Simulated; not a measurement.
Values are calculated unless marked as measured or tabulated.
Q: All-electron atom: the mendelevium ion Md3+ in [Rn] 5f12. Level of theory: scalar-relativistic Kohn-Sham, LDA (Slater exchange, Perdew-Wang correlation), spin-polarised, spherical densities, finite nucleus; open shells are filled with parallel spins first (spin-orbit coupling, left out, can overturn this in heavy ions); Fermi nuclear charge, rms radius 5.89 fm (estimated from 0.836 A^(1/3) + 0.57 fm) (a radial shooting solver on a logarithmic mesh with Libxc functionals). Some entries of the table are withheld. Estimate them.

orbital,occ.,eigenvalue (hartree),<r> (bohr)
1s down,1,-5370.406,0.01181
1s up,1,-5370.406,0.01181
2s up,1,-1043.014,0.04953
2s down,1,-1043.014,0.04953
2p up,3,-835.0924,0.04752
2p down,3,-835.0917,0.04752
3s up,1,-271.7526,0.1282
3s down,1,-271.7415,0.1282
3p up,3,-215.2378,0.1346
3p down,3,-215.2261,0.1346
3d up,5,-173.0286,0.1231
3d down,5,-173.0190,0.1231
4s up,1,-73.59155,0.2750
4s down,1,-73.58340,0.2750
4p up,3,-55.20074,0.3005
4p down,3,-55.19316,0.3005
4d up,5,-39.12960,0.3104
4d down,5,-39.12122,0.3103
4f up,7,-22.96983,0.2996
4f down,7,-22.95826,0.2995
5s up,1,-17.86132,0.5557
5s down,1,-17.82811,0.5554
5p up,3,-11.92085,0.6316
5p down,3,-11.88048,0.6312
5d up,5,-6.38015,0.7280
5d down,5,-6.33532,0.7278
6s up,1,-3.40000,1.213
6s down,1,-3.36351,1.216
6p up,3,-2.00487,1.523
6p down,3,-1.97944,1.531
5f up,7,-1.34534,1.030
5f down,5,-1.30345,1.036
7s up,0,-0.92021,2.846
7s down,0,-0.91439,2.859
6d up,0,(1),2.256
6d down,0,(2),2.275
7p up,0,-0.63034,3.628
7p down,0,-0.62674,3.645
6f up,0,(3),4.863
6f down,0,(4),4.891

A: 
(1) 6d up eigenvalue (hartree): -0.88232
(2) 6d down eigenvalue (hartree): -0.87147
(3) 6f up eigenvalue (hartree): -0.32483
(4) 6f down eigenvalue (hartree): -0.32362

Time and hardware: the run behind this took 0.38 s of wall time on one thread (processor not recorded).
